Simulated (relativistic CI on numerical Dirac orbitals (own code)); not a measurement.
# Forbidden lines of Bk47+

Computed by Dirac-Coulomb-Breit CI, separate exchange-only KLI orbitals for each configuration, a model potential for QED, unscaled Slater integrals (own radial code, finite nucleus).

CI space (outside the closed core [Ar] 3d10): 4s²4p⁶4d¹⁰4f⁴, 4s²4p⁶4d⁹4f⁵, 4s²4p⁶4d¹⁰4f³5s, 4s²4p⁵4d¹⁰4f⁵, 4s²4p⁶4d¹⁰4f³5p, 4s²4p⁶4d¹⁰4f²5s², 4s4p⁶4d¹⁰4f⁵, 4s²4p⁶4d¹⁰4f²5s5p, 4s²4p⁶4d¹⁰4f³5d, 4s²4p⁶4d⁹4f⁴5s, 4s²4p⁶4d¹⁰4f²5p², 4s²4p⁶4d¹⁰4f²5s5d, 4s²4p⁶4d⁹4f³5s², 4s²4p⁶4d¹⁰4f³5f, 4s²4p⁶4d¹⁰4f²5p5d, 4p⁶4d¹⁰4f⁶, 4s²4p⁶4d¹⁰4f³5g, 4s²4p⁶4d¹⁰4f³6s, 4s²4p⁶4d¹⁰4f³6p, 4s²4p⁶4d¹⁰4f³6d. Levels of other configurations are missing.

| λ vac (Å) | Lower | Upper | Type | A (s⁻¹) | E lower (cm⁻¹) | E upper (cm⁻¹) |
| --- | --- | --- | --- | --- | --- | --- |
| 457.77 | 4s²4p⁶4d¹⁰4f⁴ ⁵I4 [1] | 4s²4p⁶4d¹⁰4f⁴ ³G5 [14] | M1 | 6.39e+03 | 0 | 218450 |
| 497.09 | 4s²4p⁶4d¹⁰4f⁴ ⁵I5 [3] | 4s²4p⁶4d¹⁰4f⁴ ³I5 [26] | M1 | 2.05e+04 | 123354 | 324527 |
| 505.59 | 4s²4p⁶4d¹⁰4f⁴ ⁵I4 [4] | 4s²4p⁶4d¹⁰4f⁴ ³F4 [33] | M1 | 1.58e+04 | 154938 | 352727 |
| 510.94 | 4s²4p⁶4d¹⁰4f⁴ ⁵I5 [3] | 4s²4p⁶4d¹⁰4f⁴ ³H4 [25] | M1 | 2.93e+04 | 123354 | 319072 |
| 518.57 | 4s²4p⁶4d¹⁰4f⁴ ³K6 [7] | 4s²4p⁶4d¹⁰4f⁴ ³H5 [35] | M1 | 2.22e+04 | 165563 | 358401 |
| 557.11 | 4s²4p⁶4d¹⁰4f⁴ ⁵I4 [1] | 4s²4p⁶4d¹⁰4f⁴ ³G3 [9] | M1 | 2.10e+04 | 0 | 179498 |
| 577.27 | 4s²4p⁶4d¹⁰4f⁴ ⁵F1 [6] | 4s²4p⁶4d¹⁰4f⁴ ³P1 [29] | M1 | 4.11e+04 | 165531 | 338760 |
| 577.27 | 4s²4p⁶4d¹⁰4f⁴ ³G3 [9] | 4s²4p⁶4d¹⁰4f⁴ ³F4 [33] | M1 | 2.35e+04 | 179498 | 352727 |
| 581.99 | 4s²4p⁶4d¹⁰4f⁴ ³K7 [8] | 4s²4p⁶4d¹⁰4f⁴ ³L8 [32] | M1 | 2.59e+04 | 175306 | 347130 |
| 589.66 | 4s²4p⁶4d¹⁰4f⁴ ⁵I4 [4] | 4s²4p⁶4d¹⁰4f⁴ ³I5 [26] | M1 | 6.43e+04 | 154938 | 324527 |
| 609.26 | 4s²4p⁶4d¹⁰4f⁴ ⁵I4 [4] | 4s²4p⁶4d¹⁰4f⁴ ³H4 [25] | M1 | 8.57e+04 | 154938 | 319072 |
| 614.74 | 4s²4p⁶4d¹⁰4f⁴ ³M8 [10] | 4s²4p⁶4d¹⁰4f⁴ ³M9 [30] | M1 | 5.15e+04 | 181591 | 344262 |
| 618.41 | 4s²4p⁶4d¹⁰4f⁴ ⁵F1 [6] | 4s²4p⁶4d¹⁰4f⁴ ⁵F2 [27] | M1 | 7.37e+04 | 165531 | 327236 |
| 645.42 | 4s²4p⁶4d¹⁰4f⁴ ⁵I4 [1] | 4s²4p⁶4d¹⁰4f⁴ ⁵I4 [4] | M1 | 6.14e+04 | 0 | 154938 |
| 653.15 | 4s²4p⁶4d¹⁰4f⁴ ⁵I5 [3] | 4s²4p⁶4d¹⁰4f⁴ ⁵I6 [17] | M1 | 1.26e+05 | 123354 | 276459 |
| 664.68 | 4s²4p⁶4d¹⁰4f⁴ ³G3 [9] | 4s²4p⁶4d¹⁰4f⁴ ³G3 [28] | M1 | 3.51e+04 | 179498 | 329948 |
| 681.40 | 4s²4p⁶4d¹⁰4f⁴ ⁵G2 [11] | 4s²4p⁶4d¹⁰4f⁴ ³G3 [28] | M1 | 5.60e+04 | 183190 | 329948 |
| 682.62 | 4s²4p⁶4d¹⁰4f⁴ ³P2 [13] | 4s²4p⁶4d¹⁰4f⁴ ⁵S2 [31] | M1 | 5.08e+04 | 199075 | 345571 |
| 714.54 | 4s²4p⁶4d¹⁰4f⁴ ³G5 [14] | 4s²4p⁶4d¹⁰4f⁴ ³H5 [35] | M1 | 2.59e+04 | 218450 | 358401 |
| 716.47 | 4s²4p⁶4d¹⁰4f⁴ ³G3 [9] | 4s²4p⁶4d¹⁰4f⁴ ³H4 [25] | M1 | 3.18e+04 | 179498 | 319072 |
| 726.39 | 4s²4p⁶4d¹⁰4f⁴ ³F2 [2] | 4s²4p⁶4d¹⁰4f⁴ ⁵G3 [12] | M1 | 7.03e+04 | 52095 | 189762 |
| 739.03 | 4s²4p⁶4d¹⁰4f⁴ ³K7 [8] | 4s²4p⁶4d¹⁰4f⁴ ³M8 [22] | M1 | 2.04e+04 | 175306 | 310618 |
| 750.93 | 4s²4p⁶4d¹⁰4f⁴ ³K6 [7] | 4s²4p⁶4d¹⁰4f⁴ ⁵I7 [20] | M1 | 4.69e+04 | 165563 | 298731 |
| 762.81 | 4s²4p⁶4d¹⁰4f⁴ ³F2 [2] | 4s²4p⁶4d¹⁰4f⁴ ⁵G2 [11] | M1 | 3.06e+04 | 52095 | 183190 |
| 775.03 | 4s²4p⁶4d¹⁰4f⁴ ³M8 [10] | 4s²4p⁶4d¹⁰4f⁴ ³M8 [22] | M1 | 4.39e+04 | 181591 | 310618 |
| 810.21 | 4s²4p⁶4d¹⁰4f⁴ ³K7 [8] | 4s²4p⁶4d¹⁰4f⁴ ⁵I7 [20] | M1 | 2.73e+04 | 175306 | 298731 |
| 810.67 | 4s²4p⁶4d¹⁰4f⁴ ⁵I4 [1] | 4s²4p⁶4d¹⁰4f⁴ ⁵I5 [3] | M1 | 7.16e+04 | 0 | 123354 |
| 878.80 | 4s²4p⁶4d¹⁰4f⁴ ³P0 [5] | 4s²4p⁶4d¹⁰4f⁴ ⁵D1 [16] | M1 | 4.00e+04 | 158237 | 272028 |
| 881.56 | 4s²4p⁶4d¹⁰4f⁴ ³F2 [2] | 4s²4p⁶4d¹⁰4f⁴ ⁵F1 [6] | M1 | 3.11e+04 | 52095 | 165531 |
| 901.75 | 4s²4p⁶4d¹⁰4f⁴ ³K6 [7] | 4s²4p⁶4d¹⁰4f⁴ ⁵I6 [17] | M1 | 1.07e+04 | 165563 | 276459 |

Terms are leading LS components. Brackets give the number of a level in order of energy, since labels repeat. The list gives strong lines, with weight on those to low levels, among the lowest 400 of 9864 levels, so that lines to higher ones, which can be the strongest, are missing. Levels whose partners in the same complex of configurations lie outside the list can be far off, and so can their lines. Rates are taken at the computed energies, electric ones in the length gauge.

At this charge energies of transitions that change n are usually good to better than 1 %, and those within a shell (Δn = 0) to a few per cent.

LS names give the leading component of a level, which can be under half, so a name can repeat, a term be missing and a line seem to break the LS rules.

Time and hardware: the calculation behind this took 11 s (wall time) on one thread (processor not recorded).
